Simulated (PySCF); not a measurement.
Delta-SCF ions had no search for a lower state. Excitations are Tamm–Dancoff values on a coarser integration grid. The basis has no diffuse functions, so Rydberg states are missing or too high.

Cartesian coordinates (Å):
SMILES: [H]/N=C\[SiH2][SiH3]
```xyz
11

N     -2.5082     0.2788     0.7997
C     -1.5782    -0.4793     0.3501
Si    -0.1762     0.0184    -0.8392
Si     1.8867     0.0112     0.2869
H     -2.4262     1.2344     0.4134
H     -1.5926    -1.5227     0.7155
H     -0.1132    -0.9461    -1.9850
H     -0.4985     1.3888    -1.3540
H      3.0022     0.3515    -0.6508
H      1.8640     1.0111     1.3992
H      2.1401    -1.3462     0.8641
```
Charge 0, spin multiplicity 1.

Problem. What is the computed dipole moment, T1 excitation (TDA), total energy, HOMO and vertical ionisation energy (Delta-SCF) (PBE-D3(BJ)/def2-TZVP run with PySCF)?

Solution. 
- dipole moment = 1.66 D
- T1 excitation (TDA) = 3.23 eV
- total energy = -675.6501 Ha
- HOMO = -5.93 eV
- vertical ionisation energy (Delta-SCF) = 9.05 eV
